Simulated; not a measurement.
One change: `C#C[SiH2]C[SiH3]` becomes `CO[SiH2]C[SiH3]`.

PBE0-D4/def2-TZVP geometries, multiplicity 1. Each molecule was computed in one conformer, which needn't be the lowest.

```json
{"property": "HOMO–LUMO gap (ωB97M-V/def2-TZVPP) / eV", "`C#C[SiH2]C[SiH3]`": "11.96"}
{"property": "HOMO–LUMO gap (PBE/def2-TZVPP) / eV", "`C#C[SiH2]C[SiH3]`": "5.83"}
{"property": "LUMO energy (PBE/def2-TZVPP) / eV", "`C#C[SiH2]C[SiH3]`": "-1.15"}
{"property": "LUMO energy (ωB97M-V/def2-TZVPP) / eV", "`C#C[SiH2]C[SiH3]`": "1.56"}
{"property": "HOMO energy (PBE/def2-TZVPP) / eV", "`C#C[SiH2]C[SiH3]`": "-6.98"}
{"property": "LUMO energy (B3LYP/def2-TZVPP) / eV", "`C#C[SiH2]C[SiH3]`": "-0.44"}
```

Q: Give the same properties after the change, and the shifts. (Best estimate.)

A: The calculation gave: 
```json
{"property": "HOMO–LUMO gap (ωB97M-V/def2-TZVPP) / eV", "`CO[SiH2]C[SiH3]`": "12.47", "shift": "0.51"}
{"property": "HOMO–LUMO gap (PBE/def2-TZVPP) / eV", "`CO[SiH2]C[SiH3]`": "6.07", "shift": "0.24"}
{"property": "LUMO energy (PBE/def2-TZVPP) / eV", "`CO[SiH2]C[SiH3]`": "-0.49", "shift": "0.66"}
{"property": "LUMO energy (ωB97M-V/def2-TZVPP) / eV", "`CO[SiH2]C[SiH3]`": "2.02", "shift": "0.46"}
{"property": "HOMO energy (PBE/def2-TZVPP) / eV", "`CO[SiH2]C[SiH3]`": "-6.57", "shift": "0.41"}
{"property": "LUMO energy (B3LYP/def2-TZVPP) / eV", "`CO[SiH2]C[SiH3]`": "0.16", "shift": "0.60"}
```

With PBE0 the HOMO rises by 0.10 eV and the LUMO rises by 0.61 eV, so the gap widens by about 0.51 eV. PBE moves the HOMO by 0.41 eV and ωB97M-V by -0.06 eV.

B3LYP here is the variant with VWN-RPA as its local correlation; programs differ in this.

Positive LUMOs are unbound, so they and the gaps depend on the basis.

Wall-clock times of runs on species here (13 to 15 atoms): PBE0-D4/def2-TZVPP single point (2 runs), 1.9 to 3.7 s each on 2 to 4 threads, plus one NVIDIA H100 GPU for one of the runs; wB97M-V/def2-TZVPP single point (2 runs), 3.8 to 15 s each on 2 to 4 threads, plus one NVIDIA H100 GPU for one of the runs; PBE0-D4/def2-TZVP relaxation (2 runs), 7.5 to 21 s each on 2 to 4 threads, plus one NVIDIA H100 GPU for one of the runs. They ran on AMD EPYC 7R13 or Arm Neoverse V1. The hosts and some GPUs were shared, and the program was a development build.
